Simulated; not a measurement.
Gas-phase electronic energies from the program, PBE0-D4/def2-TZVP geometries. CBS: MP2 limit from def2 TZ/QZ plus the TZ coupled-cluster correction, frozen cores. Functionals use def2-TZVPP. Elements past krypton have def2 core potentials. For Te outer-core shells are correlated without core-valence functions, which leaves a few kJ/mol of doubt a bond. Each species was taken in one conformer, which may not be the lowest.

Reaction (redistribution): `O[Si](O)(O)Cl` + `O[SiH2]C[TeH]` → `O[Si](O)(O)[TeH]` + `O[SiH2]CCl`

| level | ΔE (kcal/mol) | difference from CCSD(T)/CBS |
| --- | --- | --- |
| r2SCAN-D4 | 22.9 | -0.9 |
| PBE0-D4 | 21.8 | -2.0 |
| PBE | 20.5 | -3.3 |
| MP2/def2-TZVPP | 24.8 | 1.0 |
| CCSD/def2-TZVPP | 24.0 | 0.2 |
| CCSD(T)/def2-TZVPP | 24.1 | 0.3 |
| HF/def2-QZVPP | 23.1 | -0.7 |
| MP2/def2-QZVPP | 24.7 | 0.9 |
| HF/CBS(def2) | 23.1 | -0.7 |
| CCSD/CBS(def2) | 23.8 | 0.0 |
| CCSD(T)/CBS | 23.8 | 0 |

Largest T1 diagnostic among the species: 0.012.

From PBE to PBE0 (25 % exact exchange), in def2-TZVPP and without D4, ΔE moves by +1.0 kcal/mol. In def2-TZVPP, CCSD(T) changes the Hartree–Fock value by +1.1 kcal/mol (the triples alone add +0.1 kcal/mol) and MP2 changes it by +1.9 kcal/mol.

CCSD(T)/CBS has its own doubt, a few kJ/mol and more with outer-core shells, so smaller differences from it don't rank the levels.

Wall times of runs on species here (8 to 10 atoms): PBE0-D4/def2-TZVPP single point (4 runs), 2 to 4.5 s each; PBE0-D4/def2-TZVP vibrational analysis (2 runs), 70 s to 2.3 min each. They ran on 2 to 4 threads of various AMD EPYC and Arm Neoverse processors. The hosts were shared, and the program was a development build.
